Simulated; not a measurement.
Program: an electronic-structure code. Geometries: PBE0-D4/def2-TZVP. ΔE: electronic, gas phase. CCSD(T)/CBS adds triple-zeta CCSD(T) − MP2 to the extrapolated MP2 energy (def2 sets, frozen cores). This one scheme is used for every species, atoms too. DFT in def2-TZVPP. Open shells (•) are unrestricted, without spin–orbit coupling. Spin–orbit coupling would lower the free atoms: a little for B, C, O; clearly for Br. For Br outer-core shells are correlated without core-valence functions, so the limit isn't a true one: a few kJ/mol of doubt a bond, and 10 to 20 or more in all where bonds break to atoms. Scalar relativity is left out up to krypton. Each species was taken in one conformer, which may not be the lowest.

`COBBr` → B• + Br• + C• + 4 H• + O•  (atomization)

```
species  r2SCAN0-D4 energy (Eh)
`COBBr`             -2714.75802
     B•               -24.63894
    Br•             -2574.09413
     C•               -37.83406
     H•                -0.49987
     O•               -75.05636
```

Question: Work out ΔE.

Answer: ΔE = 4 × (-0.49987) + (-24.63894) + (-2574.09413) + (-37.83406) + (-75.05636) − (-2714.75802) = 1.13505 Eh = +712.3 kcal/mol. CCSD(T)/CBS gives +718.8 kcal/mol.

Largest T1 diagnostic among the species: 0.014.

At CCSD(T), def2-SVP lies −31.6 kcal/mol from the extrapolated value and def2-TZVPP −17.5 kcal/mol: correlation converges slowly with the basis, and small sets miss more of it in the bonded molecule than in its fragments. Leaving LDA and LC-ωPBE aside and taking each functional with its dispersion term where it has one, the values, not all of them listed here, spread over 36.3 kcal/mol, from BHLYP-D4 to PBE-D4. LDA lies +93.3 kcal/mol from PBE without D4, its usual overbinding. In def2-TZVPP, CCSD(T) changes the Hartree–Fock value by +164.5 kcal/mol (the triples alone add +10.6 kcal/mol) and MP2 changes it by +180.8 kcal/mol; breaking electron pairs costs correlation energy, which Hartree–Fock lacks.

For atomizations the MP2-based limit and the directly extrapolated one differ by several kJ/mol either way, and by 10 to 25 for some Ge, Se and Sn compounds, so smaller differences from it don't rank the levels.

Wall times of runs on species here (8 atoms): PBE-D4/def2-TZVPP single point, 1.1 s; PBE0-D4/def2-TZVPP single point, 1.4 s; r2SCAN0-D4/def2-TZVPP single point, 2 s; CCSD(T)/def2-SVP single point, 2.5 s; CCSD(T)/def2-TZVPP single point, 37 s; PBE0-D4/def2-TZVP vibrational analysis, 51 s. They ran on 2 threads (processor not recorded). The program was a development build.
